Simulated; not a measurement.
Hs2+, configuration [Rn] 5f14 6d6 (not the ground configuration).

Method: scalar-relativistic Kohn-Sham, LDA (Slater exchange, Perdew-Wang correlation), spin-unpolarised, spherical densities, finite nucleus; Fermi nuclear charge, rms radius 5.97 fm (estimated from 0.836 A^(1/3) + 0.57 fm); computed with a radial shooting solver on a logarithmic mesh with Libxc functionals.

Energy parts (hartree):
total: -42503.9639
kinetic: 54563.2669
electron-nucleus: -111717.4504
Hartree: 15266.2809
exchange-correlation: -616.0613

Orbitals (lengths in bohr, moments of r in powers of bohr; <r^-3> diverges for s and p1/2):
1s: occ. 2; eigenvalue (hartree) -6395.036
2s: occ. 2; eigenvalue (hartree) -1279.247
2p: occ. 6; eigenvalue (hartree) -986.3680; <r^-3> 97360
3s: occ. 2; eigenvalue (hartree) -339.5850
3p: occ. 6; eigenvalue (hartree) -260.9881; <r^-3> 25210
3d: occ. 10; eigenvalue (hartree) -209.3560; <r^-3> 2337
4s: occ. 2; eigenvalue (hartree) -95.18977
4p: occ. 6; eigenvalue (hartree) -69.70899; <r^-3> 7193
4d: occ. 10; eigenvalue (hartree) -50.05465; <r^-3> 625.3
4f: occ. 14; eigenvalue (hartree) -31.23097; <r^-3> 146.4
5s: occ. 2; eigenvalue (hartree) -24.09383
5p: occ. 6; eigenvalue (hartree) -15.68384; <r^-3> 2000
5d: occ. 10; eigenvalue (hartree) -8.66047; <r^-3> 150.6
5f: occ. 14; eigenvalue (hartree) -2.22678; <r^-3> 23.44
6s: occ. 2; eigenvalue (hartree) -4.50200
6p: occ. 6; eigenvalue (hartree) -2.38609; <r^-3> 356.4
6d: occ. 6; eigenvalue (hartree) -0.81128; <r^-3> 13.89

The highest occupied level is 6d at -22.076 eV. Summed over all electrons, <r^2> = 59.84 bohr^2, which gives a Langevin (diamagnetic) susceptibility term of -47.4 x 10^-6 cm^3/mol. The density falls to 0.001 e/bohr^3 at r = 3.89 bohr.

Timing: the run behind this took 0.18 s of wall time on one thread (processor not recorded).
